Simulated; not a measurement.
The numbers below are computed, except where a source is named.
Species: Ac25+. Configuration: [Kr] 4d10 4f14 5s2 5p2.

Level of theory: Dirac Kohn-Sham, PBE, spin-unpolarised, spherical densities, finite nucleus; open shells fill j = l - 1/2 first; Fermi nuclear charge, rms radius 5.6697 fm (a radial shooting solver on a logarithmic mesh with Libxc functionals).

Energy parts (eV):
total: -694482.12
kinetic: 836687.11
electron-nucleus: -1738677.92
Hartree: 219110.49
exchange-correlation: -11601.81

Orbitals (lengths in bohr, moments of r in powers of bohr; <r^-3> diverges for s and p1/2; r(max) is where P^2 peaks):
| orbital | occ. | eigenvalue (eV) | <r^-3> | r(max) |
|---|---|---|---|---|
| 1s1/2 | 2 | -107404.2 | - | 0.008617 |
| 2s1/2 | 2 | -20328.29 | - | 0.05104 |
| 2p1/2 | 2 | -19621.80 | - | 0.03671 |
| 2p3/2 | 4 | -16370.36 | 31350 | 0.04526 |
| 3s1/2 | 2 | -5531.487 | - | 0.1438 |
| 3p1/2 | 2 | -5207.405 | - | 0.1333 |
| 3p3/2 | 4 | -4463.261 | 7684 | 0.1503 |
| 3d3/2 | 4 | -3938.862 | 1364 | 0.1159 |
| 3d5/2 | 6 | -3784.988 | 1069 | 0.1204 |
| 4s1/2 | 2 | -1824.467 | - | 0.3200 |
| 4p1/2 | 2 | -1678.888 | - | 0.3161 |
| 4p3/2 | 4 | -1485.453 | 2022 | 0.3491 |
| 4d3/2 | 4 | -1250.037 | 335.9 | 0.3370 |
| 4d5/2 | 6 | -1213.678 | 257.2 | 0.3466 |
| 4f5/2 | 6 | -904.9152 | 63.11 | 0.2958 |
| 4f7/2 | 8 | -895.4762 | 59.43 | 0.3000 |
| 5s1/2 | 2 | -814.5123 | - | 0.6487 |
| 5p1/2 | 2 | -754.5843 | - | 0.6633 |
| 5p3/2 | 0 | -698.2889 | 606.2 | 0.7201 |
| 5d3/2 | 0 | -603.6989 | 96.19 | 0.7546 |
| 5d5/2 | 0 | -593.2820 | 74.64 | 0.7706 |
| 6s1/2 | 0 | -468.2793 | - | 1.150 |
| 6p1/2 | 0 | -439.9467 | - | 1.188 |
| 6p3/2 | 0 | -415.1587 | 272.3 | 1.264 |

The highest occupied level is 5p1/2 at -754.58 eV. For comparison, the ionisation energy in NIST's Atomic Spectra Database is 780 eV (theoretical). In exact Kohn-Sham theory the highest level is minus the ionisation energy, but local and semilocal functionals leave it too shallow, through self-interaction and a potential that decays too fast; potentials with the right tail come closer.

Beside tabulated values, note that spin-unpolarised runs miss the spin-polarisation part of the exchange energy of open shells.

The calculation behind this took 0.14 s on one thread (processor not recorded).
